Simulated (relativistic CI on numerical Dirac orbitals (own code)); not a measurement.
## Level scheme of Hs XXXIV

Computed by Dirac-Coulomb-Breit CI, KLI orbitals optimised for each configuration, model QED (radiative potential, 1s self-energy scaled to tabulated hydrogen-like ionisation energies), unscaled Slater integrals (own radial code, finite nucleus).

Configuration list (outside the closed core [Kr] 4d10 4f14): 5s2 5p6 5d7, 5s2 5p6 5d6 5f, 5s2 5p5 5d8, 5s2 5p4 5d9, 5s2 5p6 5d6 6s, 5s2 5p6 5d6 5g, 5s 5p6 5d8, 5s2 5p6 5d5 5f 6s, 5s2 5p6 5d6 6p, 5s2 5p6 5d5 6s2, 5p6 5d9, 5s2 5p6 5d6 6d, 5s2 5p6 5d5 6p2, 5s 5p5 5d9, 5s2 5p6 5d6 7s, 5s 5p6 5d7 6s. Levels of other configurations are missing.

The lowest level is 5s2 5p6 5d7 4F_9/2, with 56 % of that term; Hund's rules for 5s2 5p6 5d7 give 4F with J = 9/2, in agreement.

```csv
No.,Configuration,Term,J,E (cm⁻¹),%,Next component (%),Lifetime (s)
1,5s2 5p6 5d7,4F,9/2,0,56,38 2G,
2,5s2 5p6 5d7,2P,3/2,26896,49,28 2D,
3,5s2 5p6 5d7,2D,5/2,46247,51,23 4P,8.55e-01
4,5s2 5p6 5d7,4F,7/2,233033,83,15 2G,3.05e-06
5,5s2 5p6 5d7,4F,9/2,251888,38,37 2H,5.28e-06
6,5s2 5p6 5d7,4P,3/2,254695,37,31 2D,3.33e-06
7,5s2 5p6 5d7,4P,5/2,260412,57,20 4F,5.63e-06
8,5s2 5p6 5d7,2P,1/2,263129,50,50 4P,4.48e-06
9,5s2 5p6 5d7,2H,11/2,274943,100,,5.90e-05
10,5s2 5p6 5d7,2F,7/2,288132,59,38 2G,2.41e-05
11,5s2 5p6 5d7,2F,5/2,294880,58,34 2D,1.22e-05
12,5s2 5p6 5d7,2D,3/2,338802,89,6 2P,8.58e-06
13,5s2 5p6 5d7,4F,5/2,484467,67,29 2D,1.66e-06
14,5s2 5p6 5d7,4P,3/2,492992,37,36 4F,1.99e-06
15,5s2 5p6 5d7,4P,1/2,507162,50,50 2P,2.59e-06
16,5s2 5p6 5d7,2H,9/2,510811,57,37 2G,3.13e-06
17,5s2 5p6 5d7,2G,7/2,514972,46,40 2F,3.08e-06
18,5s2 5p6 5d7,2D,5/2,572680,66,22 2F,2.45e-06
19,5s2 5p6 5d7,2D,3/2,753488,51,27 4F,1.23e-06
20,5s2 5p5 5d8,4G°,11/2,1467628,84,10 2H°,7.22e-11
21,5s2 5p5 5d8,4F°,9/2,1468163,27,17 2G°,4.34e-11
22,5s2 5p5 5d8,2D°,5/2,1475768,47,15 2F°,3.45e-11
23,5s2 5p6 5d6 5f,4F°,7/2,1482193,14,14 2F°,4.81e-11
24,5s2 5p5 5d8,2P°,1/2,1485233,33,18 2S°,1.92e-11
25,5s2 5p5 5d8,2F°,7/2,1493396,48,37 4D°,4.46e-11
26,5s2 5p5 5d8,4F°,9/2,1495965,17,16 5s2 5p6 5d6 5f 2H°,2.82e-11
27,5s2 5p6 5d6 5f,4H°,11/2,1497707,22,19 4G°,6.18e-10
28,5s2 5p6 5d6 5f,4D°,3/2,1502516,15,14 2D°,6.24e-11
29,5s2 5p6 5d6 5f,4D°,5/2,1506705,20,15 4F°,2.49e-10
30,5s2 5p6 5d6 5f,4D°,3/2,1512002,22,16 4P°,3.40e-10
```

Energies count from the lowest computed level; ° marks odd parity; lifetimes are radiative, by E1, M1, E2, M2 decay to levels of this space only; some are left blank where a channel outside the calculation adds to the decay or the decay crosses a small, uncertain gap.

The mean weight of the leading LS term, summed over parents, in these 30 levels is 48 %, and that of the leading jj configuration (from the same eigenvectors) 90 %, so jj coupling describes them better and the LS labels are nominal.

At this charge energies of transitions that change n are usually good to better than 1 %, and those within a shell (Δn = 0) to a few per cent. Terms inside the open d or f shell come out 10 to 20 % too wide with unscaled integrals.

LS names give the leading component of a level, which can be under half, so a name can repeat, a term be missing and a line seem to break the LS rules.

Run time: the run behind this took 2.2 s (wall time) on one thread (processor not recorded).
